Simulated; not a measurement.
Problem. Species: Am+. Configuration: [Rn] 5f7 7s1 (the NIST ground configuration). Calculated with a radial shooting solver on a logarithmic mesh with Libxc functionals: Dirac Kohn-Sham, PBE, spin-unpolarised, spherical densities, finite nucleus; open shells are shared between the two j in proportion to 2j + 1; Fermi nuclear charge, rms radius 5.9048 fm. Some entries of the table are withheld. Estimate them.

| orbital | occ. | eigenvalue (hartree) | <1/r> (bohr^-1) |
|---|---|---|---|
| 1s1/2 | 2 | -4596.732 | 129.8 |
| 2s1/2 | 2 | -869.2939 | 33.07 |
| 2p1/2 | 2 | -840.2400 | (1) |
| 2p3/2 | 4 | -675.0846 | (2) |
| 3s1/2 | 2 | -221.8383 | 11.99 |
| 3p1/2 | 2 | -208.3582 | 11.91 |
| 3p3/2 | 4 | -169.9846 | 9.417 |
| 3d3/2 | 4 | -148.4757 | 9.321 |
| 3d5/2 | 6 | -140.8305 | 8.834 |
| 4s1/2 | 2 | -57.70551 | 5.146 |
| 4p1/2 | 2 | -51.52112 | 5.040 |
| 4p3/2 | 4 | -41.35509 | 4.184 |
| 4d3/2 | 4 | -31.47585 | 4.007 |
| 4d5/2 | 6 | -29.62547 | 3.836 |
| 4f5/2 | 6 | -16.62262 | 3.581 |
| 4f7/2 | 8 | -16.12713 | 3.517 |
| 5s1/2 | 2 | -13.11517 | 2.306 |
| 5p1/2 | 2 | -10.64707 | 2.196 |
| 5p3/2 | 4 | -8.14897 | 1.874 |
| 5d3/2 | 4 | -4.51847 | 1.652 |
| 5d5/2 | 6 | -4.14646 | 1.586 |
| 6s1/2 | 2 | -2.08485 | 0.9620 |
| 6p1/2 | 2 | -1.37017 | 0.8489 |
| 6p3/2 | 4 | -0.98105 | 0.7094 |
| 5f5/2 | 3 | -0.34402 | 1.029 |
| 7s1/2 | 1 | -0.33188 | 0.3361 |
| 5f7/2 | 4 | -0.30136 | 0.9942 |
| 6d3/2 | 0 | (3) | 0.4334 |
| 6d5/2 | 0 | (4) | 0.4068 |
| 7p1/2 | 0 | -0.21354 | 0.2677 |
| 7p3/2 | 0 | -0.17914 | 0.2335 |

Solution. 
(1) 2p1/2 <1/r> (bohr^-1): 33.07
(2) 2p3/2 <1/r> (bohr^-1): 23.65
(3) 6d3/2 eigenvalue (hartree): -0.26070
(4) 6d5/2 eigenvalue (hartree): -0.24023

Timing: the calculation behind this took 0.24 s (wall time) on one thread (processor not recorded).
